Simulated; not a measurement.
Computed with an electronic-structure code on PBE0-D4/def2-TZVP structures; ΔE is electronic, products minus reactants. CCSD(T)/CBS is the MP2 limit (def2-TZVPP, def2-QZVPP) plus CCSD(T) − MP2 in def2-TZVPP, frozen cores. This one scheme is used for every species. DFT in def2-TZVPP. B3LYP here is the variant with VWN-RPA as its local correlation; programs differ in this. For Ge outer-core shells are correlated without core-valence functions, which leaves a few kJ/mol of doubt a bond. Scalar relativity is left out up to krypton. One conformer a species, not always the lowest.

Consider the redistribution: `BC[NH][GeH3]` + `C[SiH2]O` → `B[SiH2]C` + `OC[NH][GeH3]`.

CCSD(T)/CBS gives +167.2 kJ/mol.

(1) Another level gave +166.2 kJ/mol. Which?
A. ωB97X-V/def2-TZVPP
B. r2SCAN/def2-TZVPP
C. B3LYP-D4/def2-TZVPP
D. HF/def2-TZVPP

Largest T1 diagnostic among the species: 0.012.

Answers

(1) C. B3LYP-D4 166.2, ωB97X-V 158.6, r2SCAN 173.0, HF/def2-TZVPP 151.1 kJ/mol.

In def2-TZVPP, CCSD(T) changes the Hartree–Fock value by +10.6 kJ/mol (the triples alone add +2.2 kJ/mol) and MP2 changes it by +25.0 kJ/mol.

CCSD(T)/CBS has its own doubt, a few kJ/mol and more with outer-core shells, so smaller differences from it don't rank the levels.

Wall-clock times of runs on species here (9 to 12 atoms): PBE0-D4/def2-TZVPP single point (4 runs), 2.1 to 3.1 s each; PBE0-D4/def2-TZVP vibrational analysis (3 runs), 82 s to 2.5 min each. They ran on 2 to 4 threads of Arm Neoverse V1 or Arm Neoverse V2 (where recorded). Some hosts were shared, so the times are rough. The program was a development build.
